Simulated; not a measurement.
Total energies of Al(SMe2)H3 (C2H9AlS) from the program at r2SCAN-D4/def2-TZVPD, gas phase (1 Eh = 27.2114 eV = 2625.5 kJ/mol). The reference geometry is relaxed at r2SCAN-D4/def2-SVP.

| state | geometry | energy (Eh) |
| --- | --- | --- |
| charge 0 singlet | reference | -722.18180 |
| charge -1 doublet | reference | -722.15747 |
| free Al atom (doublet) | – | -242.33061 |
| free S atom (triplet) | – | -398.08409 |
| free C atom (triplet) | – | -37.83299 |
| free H atom (doublet) | – | -0.49993 |

**Question.** Work out the vertical electron affinity, to the doublet.

**Answer.** E(charge 0 singlet) − E(charge -1 doublet) = -722.18180 − (-722.15747) = -0.02433 Eh = -0.66 eV; negative, so the extra electron isn't bound.

**Question.** What is the binding energy per atom against free atoms?

**Answer.** Atoms: 1 × (-242.33061) + 1 × (-398.08409) + 2 × (-37.83299) + 9 × (-0.49993) = -720.58005 Eh. Binding: -720.58005 − (-722.18180) = 1.60175 Eh = 43.59 eV, or 3.35 eV for each of 13 atoms (no zero-point energy, no counterpoise term).

At r2SCAN-D4/def2-TZVPD the highest occupied level of the charge -1 doublet lies above zero (up to 2.04 eV). By energy differences it is unbound by 0.66 eV (vertical, against the charge 0 singlet, at r2SCAN-D4/def2-TZVPD) and held by the finite basis.

Of two timed runs behind this (r2SCAN-D4/def2-TZVPD single point; inputs of 13 atoms), the shorter took 5.5 s of wall time and the longer 27 s, on 4 threads of Arm Neoverse V1. Launch command: `dft run in.yaml --threads 4 --pin off --events-out ev --progress --plain --max-ram 3916MiB`. The hosts were shared, and the program was a development build.
